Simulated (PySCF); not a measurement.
**Distorted geometries of Ra2H4**

Ra2H4 (singlet). PySCF 2.14.0, RKS TPSS, Ra CRENBL with ECP78, H def2-SVP; non-relativistic Hamiltonian with scalar-relativistic core potentials where named; density fitting; no spin-orbit coupling. Relaxed geometry:

```xyz
6

Ra    0.0000    0.5784    2.1020
Ra    0.0000    0.5784   -2.1020
H     1.4693    0.6492    0.0000
H    -1.4693    0.6492    0.0000
H     0.0000   -1.5767    3.1155
H     0.0000   -1.5767   -3.1155
```

Problem. Order these distorted geometries by energy above the relaxed one, lowest first.
A.
```xyz
6

Ra    0.0513    0.6095    2.0880
Ra    0.0056    0.5614   -2.0988
H     1.5203    0.7194   -0.1140
H    -1.5705    0.5851    0.1120
H    -0.0260   -1.6115    3.1277
H     0.0193   -1.5622   -3.1151
```
B.
```xyz
6

Ra   -0.0080    0.6021    2.1139
Ra   -0.0021    0.5308   -2.1261
H     1.4630    0.6855   -0.0115
H    -1.4818    0.6482    0.0267
H    -0.0018   -1.6047    3.1131
H     0.0308   -1.5602   -3.1161
```
C.
```xyz
6

Ra   -0.0588    0.4954    2.2058
Ra    0.1212    0.6205   -2.0289
H     1.3717    0.7575    0.0416
H    -1.4609    0.5064   -0.0621
H     0.0514   -1.6037    3.1409
H    -0.0245   -1.4742   -3.2974
```

Solution. B (0.02 eV), A (0.06 eV), C (0.10 eV).

Problem. Which forces (eV/Å) act in the one that lies 0.02 eV up?

Solution. 
```
Ra   0.03 -0.16 -0.02
Ra  -0.05  0.36  0.28
H   -0.02 -0.02  0.02
H    0.03 -0.02 -0.09
H    0.00  0.16 -0.06
H    0.01 -0.32 -0.13
```
Forces carry noise of the integration grid, about 0.01 to 0.03 eV/Å.

No frequency check is given that shows the relaxed geometry to be a minimum.

Run times: 4 timed runs behind this (inputs of 6 atoms) took 3.4 to 92 s of wall time each, on 2 threads of Arm Neoverse V1. The hosts were shared with other jobs.
